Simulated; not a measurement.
Consider the cleavage of the Ge–Si bond: `C[SiH2][GeH2][Cl]` + `N[SiH](Cl)Cl` → `[Cl][GeH2][NH][SiH](Cl)Cl` + `C[SiH3]`.

Isolated molecules relaxed with PBE0-D4/def2-TZVP; ΔE leaves out vibrations. CCSD(T)/CBS is the MP2 limit (def2-TZVPP, def2-QZVPP) plus CCSD(T) − MP2 in def2-TZVPP, frozen cores. This one scheme is used for every species. DFT in def2-TZVPP. B3LYP here is the variant with VWN-RPA as its local correlation; programs differ in this. For Ge outer-core shells are correlated without core-valence functions, which leaves a few kJ/mol of doubt a bond. Scalar relativity is left out up to krypton. Each species was taken in one conformer, which may not be the lowest.

| level | ΔE (kJ/mol) | difference from CCSD(T)/CBS |
| --- | --- | --- |
| PBE-D4 | 11.9 | 16.5 |
| r2SCAN-D4 | 3.1 | 7.7 |
| PBE0-D4 | 7.6 | 12.2 |
| B3LYP-D4 | -0.9 | 3.7 |
| ωB97X-V | -3.8 | 0.8 |
| ωB97M-V | -3.3 | 1.3 |
| B2PLYP | -3.8 | 0.8 |
| PBE | 15.4 | 20.0 |
| r2SCAN | 4.1 | 8.7 |
| PBE0 | 10.8 | 15.4 |
| B3LYP | 4.7 | 9.3 |
| HF/def2-TZVPP | -14.1 | -9.5 |
| MP2/def2-TZVPP | -13.9 | -9.3 |
| SCS-MP2/def2-TZVPP | -16.0 | -11.4 |
| CCSD/def2-TZVPP | -9.2 | -4.6 |
| CCSD(T)/def2-TZVPP | -9.6 | -5.0 |
| HF/def2-QZVPP | -14.7 | -10.1 |
| MP2/def2-QZVPP | -11.2 | -6.6 |
| SCS-MP2/def2-QZVPP | -13.7 | -9.1 |
| HF/CBS(def2) | -14.8 | -10.2 |
| MP2/CBS(def2) | -8.9 | -4.3 |
| CCSD/CBS(def2) | -4.2 | 0.4 |
| CCSD(T)/CBS | -4.6 | 0 |

Largest T1 diagnostic among the species: 0.011.

The D4 term adds −5.6 kJ/mol with B3LYP and −3.2 kJ/mol with PBE0; it sums over pairs of atoms, weighted by their polarisabilities, and B3LYP, whose exchange is more repulsive, gets the larger term. From PBE to PBE0 (25 % exact exchange), in def2-TZVPP and without D4, ΔE moves by −4.6 kJ/mol.

CCSD(T)/CBS has its own doubt, a few kJ/mol and more with outer-core shells, so smaller differences from it don't rank the levels.

Wall-clock times of runs on species here (7 to 11 atoms): PBE-D4/def2-TZVPP single point (4 runs), 0.75 to 2.9 s each on 2 to 4 threads, plus one NVIDIA H100 GPU for one of the runs; PBE0-D4/def2-TZVP vibrational analysis (3 runs), 18 s to 2.9 min each on 2 to 4 threads. They ran on AMD EPYC 7R13 or Arm Neoverse V2. The hosts and some GPUs were shared with other jobs. The program was a development build.
